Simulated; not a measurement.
Reactions of `O[SiH2][Si](O)(Cl)Cl`.

Gas-phase electronic energies from the program, PBE0-D4/def2-TZVP geometries. CBS: MP2 limit from def2 TZ/QZ plus the TZ coupled-cluster correction, frozen cores. This one scheme is used for every species. Functionals use def2-TZVPP. B3LYP here is the variant with VWN-RPA as its local correlation; programs differ in this. def2 core potentials past Kr. For Se, Te outer-core shells are correlated without core-valence functions, which leaves a few kJ/mol of doubt a bond. Scalar relativity is left out up to krypton. Each species was taken in one conformer, which may not be the lowest.

```tsv
reaction	B3LYP-D4 (kcal/mol)	CCSD(T)/CBS(def2) (kcal/mol)
`O[SiH2][Si](O)(Cl)Cl` + SiH₄ → `O[Si]([SiH3])(Cl)Cl` + silanol	-0.3	-1.2
`O[SiH2][Si](O)(Cl)Cl` + `OCF` → `O[SiH2]OCF` + `O[SiH](Cl)Cl`	-25.7	-27.4
`O[SiH2][Si](O)(Cl)Cl` + `OC(O)F` → `O[SiH2]OC(O)F` + `O[SiH](Cl)Cl`	-28.3	-29.7
`O[SiH2][Si](O)(Cl)Cl` + `SS` → `O[SiH2]SS` + `O[SiH](Cl)Cl`	-17.3	-19.2
`O[SiH2][Si](O)(Cl)Cl` + `O[SiH](O)N[SiH](O)Cl` → `O[SiH](Cl)[Si](O)(Cl)Cl` + `O[SiH2]N[SiH](O)O`	1.5	1.6
`O[SiH2][Si](O)(Cl)Cl` + `O[SiH2]C[SiH](O)Cl` → `O[SiH2][SiH](O)Cl` + `O[SiH2]C[Si](O)(Cl)Cl`	1.9	1.7
`O[SiH2][Si](O)(Cl)Cl` + `C[SiH](O)O` → `C[SiH](O)O[SiH2]O` + `O[SiH](Cl)Cl`	-32.5	-33.9
`O[SiH2][Si](O)(Cl)Cl` + H₂Se → `O[SiH2][SeH]` + `O[SiH](Cl)Cl`	-16.5	-19.0
`O[SiH2][Si](O)(Cl)Cl` + `O[Si](F)(F)CCl` → `O[SiH2]C[Si](O)(F)F` + `O[Si](Cl)(Cl)Cl`	-46.6	-49.0
`O[SiH2][Si](O)(Cl)Cl` + `OC[TeH]` → `O[Si](O)(Cl)Cl` + `O[SiH2]C[TeH]`	-49.9	-54.7
```

Largest T1 diagnostic: 0.012, for `O[SiH2]OC(O)F`.

Wall-clock times of runs on species here (3 to 14 atoms): PBE0-D4/def2-TZVPP single point (27 runs), 0.45 to 8.5 s each on 2 to 4 threads, plus one NVIDIA H100 GPU for 8 of the runs; PBE0-D4/def2-TZVP vibrational analysis (15 runs), 4.5 s to 2.7 min each on 2 to 4 threads, plus one NVIDIA H100 GPU for one of the runs. They ran on various AMD EPYC, Arm Neoverse and Intel Xeon processors (where recorded). Some hosts and some GPUs were shared, so the times are rough. The program was a development build.
